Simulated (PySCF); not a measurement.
What settings do to a single point of [Er(Cp)2]+

The sound run of [Er(Cp)2]+ (singlet in the valence; each metal's 4f electrons, 11 of them, lie in its core potential, out of spins and levels) uses PySCF 2.14.0, RKS PBE, Er lcecp-1-SVP with ECP57, C def2-SVP, H def2-SVP; non-relativistic Hamiltonian with scalar-relativistic core potentials where named; density fitting; no spin-orbit coupling, grid (50, 194), threshold 1e-8 Eh and 55 cycles, at the relaxed geometry:

```xyz
21

Er    0.0842    0.6600    0.0001
C    -0.0275    0.9853    2.5683
C    -1.1768    0.2128    2.2083
C    -0.7270   -1.0535    1.7252
C     0.7037   -1.0673    1.7880
C     1.1331    0.1901    2.3138
H    -0.0381    1.9864    3.0230
H    -2.2258    0.5215    2.3264
H    -1.3671   -1.8891    1.4114
H     1.3522   -1.9167    1.5330
H     2.1729    0.4783    2.5275
C    -0.0037   -1.2827   -1.6781
C    -1.1679   -0.4899   -1.9254
C    -0.7401    0.7714   -2.4481
C     0.6870    0.7615   -2.5145
C     1.1424   -0.5082   -2.0361
H     0.0056   -2.3206   -1.3201
H    -2.2092   -0.8170   -1.7952
H    -1.3964    1.5863   -2.7873
H     1.3200    1.5657   -2.9171
H     2.1867   -0.8508   -2.0032
```

There Er1 has a Mulliken charge of 0.78 e and the dipole about the centre of mass is 2.17 D. Each run below changes one thing and starts from free metal ions and neutral atoms unless it says otherwise; with 55 cycles, smearing, a level shift and second-order steps follow where DIIS fails, and their cycles count. Energy shifts count from the sound run. On f atoms grids over 110 angular points are at least (60, 302).

```csv
change,outcome,cycles,energy shift (eV),largest force component (eV/Å),charge on Er1 (e),dipole about the centre of mass (D)
"charge changed by +5, spin kept, limit 56 cycles",refused,–,–,–,–,–
```

Q: One further run converged with energy shift (eV) 0.0114, largest force component (eV/Å) 0.07, charge on Er1 (e) 0.78, dipole about the centre of mass (D) 2.17. Which change was it?
A. grid (40, 110)
B. start from the bare core Hamiltonian, limit 56 cycles
C. threshold 1e-05

A: A.

Q: And the other changes listed?

A: 
```
                                               change    outcome  cycles  energy shift (eV)  largest force component (eV/Å)  charge on Er1 (e)  dipole about the centre of mass (D)
                                      threshold 1e-05  converged       8             0.0000                            0.01               0.78                                 2.17
start from the bare core Hamiltonian, limit 56 cycles  converged      18             0.0000                            0.01               0.78                                 2.17
```

Forces carry noise of the integration grid, about 0.01 to 0.03 eV/Å.

No frequency check is given that shows the relaxed geometry to be a minimum, and it was reached by following one of several unstable modes of a saddle point. An lcecp potential fixes the number of 4f electrons, so in runs with it no electron can move into or out of that shell.

Cost: 5 of the runs behind this (PySCF; inputs of 21 atoms) needed 12 s to 5 min of wall time each (median 16 s), on 4 threads of Arm Neoverse V2. The hosts were shared with other jobs.
